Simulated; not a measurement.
Values are calculated unless marked as measured or tabulated.
Neutral francium inside a hard spherical wall (all orbitals vanish at R), configuration held at [Rn] 7s1 and not refilled when levels cross. Level of theory: scalar-relativistic Kohn-Sham, PBE, spin-polarised, spherical densities, finite nucleus; open shells are filled with parallel spins first (spin-orbit coupling, left out, can overturn this in heavy ions); Fermi nuclear charge, rms radius 5.6951 fm (a radial shooting solver on a logarithmic mesh with Libxc functionals). Eigenvalues in eV for spin up, with the zero of energy where the potential of the charges vanishes at infinity; a dash marks a level that is unbound or too diffuse for the functional's potential to be trusted. A positive occupied level is held by the wall or, in an anion where self-interaction has pushed it up, behind a barrier. The pressure on the wall is -dE/dV.

R (bohr)  E (hartree)  kinetic (hartree)    e(5d)    e(6s)    e(6p)   e(7s)  e(7p, empty)  e(6d, empty)  pressure (GPa)
free      -24248.4050          27892.320  -57.599  -28.390  -12.222  -2.354        -0.727        -0.361               0
15        -24248.4048          27892.322  -57.575  -28.367  -12.200  -2.337        -0.617        -0.287         0.00149
8         -24248.3764          27892.466  -56.757  -27.570  -11.455  -1.210         2.031         0.992           0.745
7         -24248.3454          27892.601  -56.288  -27.130  -11.058  -0.208         3.956         1.781            2.18
6         -24248.2707          27892.930  -55.405  -26.344  -10.345   1.929         7.678         3.242            7.61
4         -24247.2754          27897.302  -48.102  -20.412   -4.078  21.520        35.501        14.525             214
3         -24243.6095          27911.616  -34.113   -7.534   12.289  69.408        94.364        40.694            2010
2.5       -24237.0394          27935.578  -18.733   11.037   36.760  133.96        169.33        76.590            7890
1.5       -24140.4508          28244.231   104.31   241.95   314.95  705.12        791.73        408.97          310000

Time and hardware: 9 timed runs behind this needed 0.36 to 0.43 s of wall time each (median 0.39 s), on one thread (processor not recorded).
